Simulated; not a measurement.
A nudged elastic band was laid between two geometries of FH + FH3OSi (8 atoms, charge 0, multiplicity 1).

All numbers below come from an electronic-structure code, RKS PBE0-D4/def2-SVP.

| Item | Value |
| --- | --- |
| movable images | 7 |
| climbing image | yes |
| spring | 5.0 eV/Å² |
| optimiser | quadratic models (default) |
| start path | through a guess of the saddle point |
| force threshold | 0.05 eV/Å |
| iteration limit | 60 |
| end points | relaxed |

Image 0:

```xyz
8
Properties=species:S:1:pos:R:3
Si -0.268 -0.225 -0.007
H -0.583 -0.661 1.374
O 1.380 -0.001 -0.222
H 1.949 -0.770 -0.105
H -0.918 1.024 -0.447
F -0.723 -1.436 -0.983
F 1.173 1.949 1.429
H 1.567 1.368 0.808
```

Image 8:

```xyz
8
Properties=species:S:1:pos:R:3
Si -0.231 0.415 -0.635
H 1.777 -0.307 2.584
O 1.295 -0.142 -0.771
H 1.679 -0.625 -0.032
H -0.552 1.245 -1.802
F -1.286 -0.792 -0.499
F -0.392 1.266 0.728
H 1.288 0.189 2.274
```

What changes between the two ends?

Bonds broken: Si1–H2, F7–H8. Bonds formed: Si1–F7, H2–H8. FH + FH3OSi becomes F2H2OSi + H2.

What energy profile does the band end with?

The run converged. The highest image is number 3 of 0 to 8, 28.1 kcal/mol above the first end and 51.4 kcal/mol above the last; the last end lies 23.3 kcal/mol below the first. Neighbouring images differ by up to 1.5 eV, so the band resolves the path poorly. A vibrational analysis at the climbing image gives one clearly imaginary mode, 997i cm⁻¹: a first-order saddle point. The orbitals stay closed-shell, which can raise the energy where a bond breaks towards radicals; this wasn't checked here.

| image | path coordinate (Å) | energy (kcal/mol) | Si1–H2 (Å) | F7–H8 (Å) | Si1–F7 (Å) |
| --- | --- | --- | --- | --- | --- |
| 0 | 0.00 | 0.0 | 1.48 | 0.94 | 2.98 |
| 1 | 1.09 | 4.2 | 1.48 | 0.93 | 2.72 |
| 2 | 2.18 | 8.1 | 1.50 | 0.93 | 2.71 |
| 3 | 3.27 | 28.1 | 1.68 | 1.19 | 1.89 |
| 4 | 4.35 | -6.4 | 2.45 | 1.88 | 1.63 |
| 5 | 5.42 | -20.8 | 3.30 | 2.42 | 1.61 |
| 6 | 6.49 | -22.7 | 3.89 | 2.48 | 1.61 |
| 7 | 7.57 | -23.0 | 3.83 | 2.47 | 1.61 |
| 8 | 8.64 | -23.3 | 3.86 | 2.52 | 1.61 |

What is the geometry of the highest image?


```xyz
8
Properties=species:S:1:pos:R:3
Si 0.212 0.200 -0.013
H -0.182 -0.106 1.595
O 1.760 -0.136 -0.457
H 1.838 -0.987 -0.904
H -0.658 1.125 -0.757
F -0.523 -1.235 -0.328
F 0.840 1.625 1.049
H 0.291 0.762 1.663
```

The run took 4 min on 1 thread of Arm Neoverse V2 (shared host), peak memory 0.15 GiB.
